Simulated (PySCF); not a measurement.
Species: C₅H₃ClF₄.
SMILES with atom numbers: `[F:1][C:2]([F:3])=[C:4]([F:5])/[CH:6]=[C:7](/[F:8])[CH2:9][Cl:10]` (hydrogens: H11 on C6; H12, H13 on C9)

Cartesian coordinates in Å at the PBE0-D3(BJ)/def2-SVP level; atoms count from 1:
```xyz
13
C5H3ClF4 angstrom
F      1.6148    1.5393   -2.3779
C      1.9481    0.6631   -1.4651
F      3.2031    0.3179   -1.5330
C      1.0810    0.1763   -0.5627
F      1.5615   -0.7127    0.3137
C     -0.3082    0.5550   -0.5033
C     -1.2417    0.1387    0.3676
F     -2.4829    0.6062    0.2258
C     -1.1159   -0.8012    1.5053
Cl    -1.9640   -2.3463    1.1612
H     -0.6363    1.2662   -1.2643
H     -0.0695   -1.0319    1.7197
H     -1.5954   -0.3689    2.3945
```

All values: CAM-B3LYP/def2-SVPD (PySCF, non-relativistic), on one gas-phase PBE0-D3(BJ)/def2-SVP geometry that isn't relaxed in the solvent. The solvent is an IEF-PCM continuum (cavity from Bondi-type radii × 1.2). Specific hydrogen bonds and non-electrostatic terms are outside this model.

Gas phase at CAM-B3LYP/def2-SVPD: HOMO -8.33 eV, LUMO -0.61 eV, dipole 1.76 D.

**Question.** What does the continuum do to the energy, the frontier levels and the dipole at CAM-B3LYP/def2-SVPD in chloroform and methanol?

**Answer.** 
| solvent | ε | E(solvent) − E(gas) (kcal/mol) | polarisation term (kcal/mol) | distortion of the solute (kcal/mol) | HOMO (eV) | LUMO (eV) | dipole (D) |
| --- | --- | --- | --- | --- | --- | --- | --- |
| chloroform | 4.711 | -3.10 | -3.45 | 0.35 | -8.13 | -0.42 | 2.24 |
| methanol | 32.61 | -4.30 | -5.01 | 0.71 | -8.08 | -0.36 | 2.45 |

The polarisation term is half the interaction of the solute with the surface charges that it induces; the rest is the cost of distorting the solute's density. The sum is the electrostatic part of solvation alone. From chloroform to methanol the lowering changes by a factor 1.39, Onsager's factor (ε − 1)/(2ε + 1) by 1.34 and ε itself by 6.9.

**Question.** Which radius a makes the point-dipole formula ΔE = −[(ε − 1)/(2ε + 1)]·μ²/a³ give the value in methanol, with the gas-phase dipole?

**Answer.** μ = 0.692 au and |ΔE| = 0.00686 Eh give a = 1.70 Å; the farthest nucleus lies 3.57 Å from the centroid of the nuclei, so such a sphere wouldn't even hold the nuclei. The formula assumes a rigid point dipole at the centre of a sphere.

**Question.** Give the dipole vector in the frame of the coordinates (D, pointing from negative to positive charge), gas and methanol.

**Answer.** Gas (0.84, 1.49, 0.42), solvent (1.20, 2.07, 0.54). Its length changes by +39 % and its direction by 1°.

**Question.** How does the static polarisability (CAM-B3LYP/def2-SVPD, frozen core, with the continuum's full static response) change?

**Answer.** 
| medium | isotropic (au) | principal values (au) | ⟨r²⟩ of the electrons (bohr²) |
| --- | --- | --- | --- |
| gas | 85.8 | 58.1, 69.0, 130.4 | 2197.7 |
| chloroform | 104.8 | 70.8, 83.4, 160.2 | 2198.8 |
| methanol | 113.1 | 77.9, 90.1, 171.5 | 2199.2 |

The isotropic value in methanol is 1.32 times the gas-phase one; no cavity-field correction is applied. ⟨r²⟩ is taken about the centre of nuclear charge.

Timing: 3 timed runs behind this (TDDFT CAM-B3LYP/def2-SVPD; inputs of 13 atoms) took 73 to 92 s of wall time each, on one thread (processor not recorded).
